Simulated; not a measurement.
Compare A (`OC(F)O[SiH3]`) with its isomer B (`OC[SiH](O)F`).

Computed with an electronic-structure code on PBE0-D4/def2-TZVP structures; ΔE is electronic, products minus reactants. CCSD(T)/CBS is the MP2 limit (def2-TZVPP, def2-QZVPP) plus CCSD(T) − MP2 in def2-TZVPP, frozen cores. DFT in def2-TZVPP. B3LYP here is the variant with VWN-RPA as its local correlation; programs differ in this. Each species was taken in one conformer, which may not be the lowest.

Task: Which isomer does CCSD(T)/CBS put lower? Give the gap. (Estimate.)

Result: the program gave: B, by 51.9 kcal/mol.

Task: Give E(B) − E(A) in kcal/mol with ωB97M-V, CCSD(T)/def2-TZVPP, BLYP-D4, PBE0-D4, B3LYP-D4, HF/def2-TZVPP, r2SCAN-D4. (An estimate is asked.)

Result: Computed: ωB97M-V -49.1, CCSD(T)/def2-TZVPP -49.3, BLYP-D4 -48.5, PBE0-D4 -47.9, B3LYP-D4 -48.9, HF/def2-TZVPP -45.6, r2SCAN-D4 -48.6. None reverses the order clearly.

Task: Does the order hold for the free energy at 298.15 K (harmonic terms from PBE0-D4)? (Best estimate.)

Result: Computed: Yes: G(B) − G(A) = -49.6 kcal/mol, for one conformer each. Modes under 60 cm⁻¹, often nearly free rotors, make the harmonic entropy too high.

Largest T1 diagnostic: 0.012.

At CCSD(T), def2-SVP lies +15.3 kcal/mol from the extrapolated value and def2-TZVPP +2.6 kcal/mol. In def2-TZVPP, CCSD(T) changes the Hartree–Fock value by −3.7 kcal/mol (the triples alone add +0.2 kcal/mol) and MP2 changes it by −6.5 kcal/mol.

Wall times of runs on species here (10 atoms): BLYP-D4/def2-TZVPP single point (2 runs), 1.2 to 2 s each; B3LYP-D4/def2-TZVPP single point (2 runs), 4 to 4.2 s each; MP2/def2-QZVPP single point (2 runs), 20 to 21 s each; CCSD(T)/def2-TZVPP single point (2 runs), 2.6 to 2.7 min each. They ran on 4 threads of Arm Neoverse V1 (where recorded). Some hosts were shared, so the times are rough. The program was a development build.
